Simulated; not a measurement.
Isolated molecules relaxed with PBE0-D4/def2-TZVP; ΔE leaves out vibrations. CCSD(T)/CBS is the MP2 limit (def2-TZVPP, def2-QZVPP) plus CCSD(T) − MP2 in def2-TZVPP, frozen cores. DFT in def2-TZVPP. B3LYP here is the variant with VWN-RPA as its local correlation; programs differ in this. For Ga outer-core shells are correlated without core-valence functions, which leaves a few kJ/mol of doubt a bond. Scalar relativity is left out up to krypton. One conformer a species, not always the lowest.

Reaction (formal exchange of groups at a Ga–O bond): `C[O][Ga]([NH2])[F]` + `C#CC[SiH2]F` → `[NH2][Ga]([F])[SiH2]F` + `C#CCOC`

```
             level  ΔE (kJ/mol)  difference from CCSD(T)/CBS
            PBE-D4         98.8                        -21.9
         r2SCAN-D4        115.2                         -5.5
           PBE0-D4        107.0                        -13.7
          B3LYP-D4        109.8                        -10.9
           ωB97X-V        113.9                         -6.8
           ωB97M-V        116.1                         -4.6
            B2PLYP        119.9                         -0.8
               PBE         98.2                        -22.5
            r2SCAN        115.2                         -5.5
              PBE0        106.5                        -14.2
             B3LYP        108.6                        -12.1
     HF/def2-TZVPP        125.7                          5.0
    MP2/def2-TZVPP        136.2                         15.5
SCS-MP2/def2-TZVPP        131.6                         10.9
   CCSD/def2-TZVPP        123.8                          3.1
CCSD(T)/def2-TZVPP        122.9                          2.2
     HF/def2-QZVPP        127.0                          6.3
    MP2/def2-QZVPP        135.4                         14.7
SCS-MP2/def2-QZVPP        131.5                         10.8
      HF/CBS(def2)        127.1                          6.4
     MP2/CBS(def2)        134.0                         13.3
    CCSD/CBS(def2)        121.5                          0.8
       CCSD(T)/CBS        120.7                            0
```

Largest T1 diagnostic among the species: 0.014.

From PBE to PBE0 (25 % exact exchange), in def2-TZVPP and without D4, ΔE moves by +8.4 kJ/mol.

CCSD(T)/CBS has its own doubt, a few kJ/mol and more with outer-core shells, so smaller differences from it don't rank the levels.

Wall times of runs on species here (9 to 11 atoms): PBE-D4/def2-TZVPP single point (4 runs), 1.8 to 3.5 s each on 2 to 4 threads; B3LYP-D4/def2-TZVPP single point (4 runs), 2.9 to 6 s each on 2 to 4 threads; wB97X-V/def2-TZVPP single point (4 runs), 4.4 to 9.5 s each on 2 to 4 threads; wB97M-V/def2-TZVPP single point (4 runs), 6.5 to 14 s each on 2 to 4 threads; PBE0-D4/def2-TZVP relaxation (4 runs), 16 to 44 s each on 2 to 4 threads, plus one NVIDIA H100 GPU for one of the runs; PBE0-D4/def2-TZVP vibrational analysis (2 runs), 1.8 to 2.3 min each on 4 threads. They ran on various AMD EPYC, Arm Neoverse and Intel Xeon processors (where recorded). Some hosts and some GPUs were shared, so the times are rough. The program was a development build.
